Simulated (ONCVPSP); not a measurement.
# Configuration tests for plutonium (Pu) (ONCV)

```json
{
 "Element": "Pu",
 "Generator": "ONCVPSP 4.0.1",
 "Type": "optimised norm-conserving Vanderbilt (ONCV)",
 "Functional": "PBE",
 "Relativity": "fully relativistic",
 "Frozen core": "[Xe] 4f14 5d10",
 "Valence charge": "16",
 "Reference configuration": "5f6 6s2 6p6 7s1.5 (charge +0.5)",
 "Partial waves": "6s+7s: rc 2.60 bohr, ncon 5, nbas 10, qcut 4.8 1/bohr, 2 projectors; 6p: rc 1.85 bohr, ncon 4, nbas 7, qcut 4.6 1/bohr, 2 projectors, debl 1.9 Ha; d scattering state at 0.26 Ha: rc 2.40 bohr, ncon 4, nbas 7, qcut 4.2 1/bohr, 2 projectors, debl 1 Ha; 5f: rc 1.50 bohr, ncon 4, nbas 9, qcut 12.2 1/bohr, 3 projectors, debl 2.7 Ha",
 "Local potential": "polynomial inside 1.05 bohr (lpopt 5, dvloc0 -1 Ha)",
 "Core correction": "none"
}
```

Open shells are filled in proportion to 2j + 1.

In the d channel the program set the typed energies aside and used 0.050, 1.050 Ha (j = l + 1/2; the other j can differ).

Energies are relative to the spin-unpolarised reference configuration 5f6 6s2 6p6 7s1.5; without spin polarisation the order of configurations can differ from experiment.

| valence configuration | charge | ΔE all-electron (eV) | error AE − PS (meV) |
| --- | --- | --- | --- |
| 5f6 6s2 6p6 7s2 | 0 | -2.543 | -2.5 |
| 5f6 6s2 6p6 7s1 | +1 | 3.808 | +0.4 |
| 5f6 6s2 6p6 7s0 | +2 | 15.539 | +3.0 |
| 5f5 6s2 6p6 6d1 7s1 | +1 | 6.032 | -33 |

Note: ghosts flagged at negative energy: s at -295.0 eV, p3/2 at -110.7 eV, p1/2 at -46.2 eV; GHOST(+) flagged for d5/2 at 10.0 eV, d3/2 at 20.1 eV. A true bound ghost makes a file unfit for plane-wave use.

Time and hardware: the ONCVPSP run behind this took 16 s (wall time) on one thread (processor not recorded).
